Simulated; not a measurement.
CH5NO2Si can be A, `N[SiH2]OC=O`, or B, `O=CN[SiH2]O`.

Computed with an electronic-structure code on PBE0-D4/def2-TZVP structures; ΔE is electronic, products minus reactants. CBS: MP2 limit from def2 TZ/QZ plus the TZ coupled-cluster correction, frozen cores. Functionals use def2-TZVPP. B3LYP here is the variant with VWN-RPA as its local correlation; programs differ in this. One conformer a species, not always the lowest.

Q: Which is lower in electronic energy at CCSD(T)/CBS, and by how much? (Estimate.)

A: Computed: B, by 5.2 kcal/mol.

Q: Give E(B) − E(A) in kcal/mol with CCSD/def2-TZVPP, MP2/def2-TZVPP, PBE0-D4, r2SCAN-D4, B3LYP, ωB97M-V, PBE-D4. (Best estimate.)

A: Computed: CCSD/def2-TZVPP -4.6, MP2/def2-TZVPP -5.3, PBE0-D4 -5.6, r2SCAN-D4 -5.5, B3LYP -4.6, ωB97M-V -4.8, PBE-D4 -5.6. None reverses the order clearly.

Largest T1 diagnostic: 0.015.

In def2-TZVPP, CCSD(T) changes the Hartree–Fock value by −1.2 kcal/mol (the triples alone add −0.2 kcal/mol) and MP2 changes it by −1.7 kcal/mol.

Wall times of runs on species here (10 atoms): PBE-D4/def2-TZVPP single point (2 runs), 1.1 to 3.4 s each; CCSD(T)/def2-TZVPP single point (2 runs), 30 s to 3 min each. They ran on 4 threads of Arm Neoverse N1 or Intel Xeon 6975P-C. The hosts were shared, and the program was a development build.
